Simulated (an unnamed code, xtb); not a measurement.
Species: sum formula BSiH$_{3}$F$_{2}$, charge 0, multiplicity 1. SMILES: FB(F)[SiH3]

Atoms: F1, B2, F3, Si4, H5, H6, H7. Bonds: F1-B2, B2-F3, B2-Si4, Si4-H5, Si4-H6, Si4-H7.

Optimised bond lengths (Å) and angles (degrees) at several levels: GFN-FF with xtb; GFN1-xTB with xtb; PBE/def2-TZVP with the unnamed code; r2SCAN/def2-TZVP with the unnamed code; PBE0/def2-TZVP with the unnamed code; wB97X-V/def2-TZVP with the unnamed code; MP2/def2-TZVP with the unnamed code.

| coordinate | GFN-FF | GFN1-xTB | PBE/def2-TZVP | r2SCAN/def2-TZVP | PBE0/def2-TZVP | wB97X-V/def2-TZVP | MP2/def2-TZVP |
|---|---|---|---|---|---|---|---|
| F1-B2 | 1.335 | 1.342 | 1.333 | 1.323 | 1.319 | 1.326 | 1.325 |
| B2-F3 | 1.335 | 1.343 | 1.334 | 1.325 | 1.320 | 1.327 | 1.326 |
| B2-Si4 | 1.998 | 1.991 | 2.039 | 2.032 | 2.035 | 2.037 | 2.038 |
| Si4-H5 | 1.454 | 1.459 | 1.496 | 1.486 | 1.487 | 1.484 | 1.479 |
| Si4-H6 | 1.454 | 1.458 | 1.493 | 1.483 | 1.484 | 1.482 | 1.477 |
| Si4-H7 | 1.453 | 1.459 | 1.496 | 1.486 | 1.487 | 1.485 | 1.479 |
| F1-B2-F3 | 123.0 | 112.1 | 116.3 | 116.1 | 116.2 | 116.0 | 116.3 |
| F1-B2-Si4 | 118.5 | 124.7 | 122.7 | 122.9 | 122.8 | 122.9 | 122.8 |
| F3-B2-Si4 | 118.5 | 123.1 | 121.0 | 121.0 | 121.0 | 121.1 | 121.0 |
| B2-Si4-H5 | 121.3 | 111.1 | 109.2 | 109.2 | 109.2 | 109.1 | 109.0 |
| B2-Si4-H6 | 122.4 | 111.8 | 111.4 | 111.4 | 111.1 | 110.8 | 110.8 |
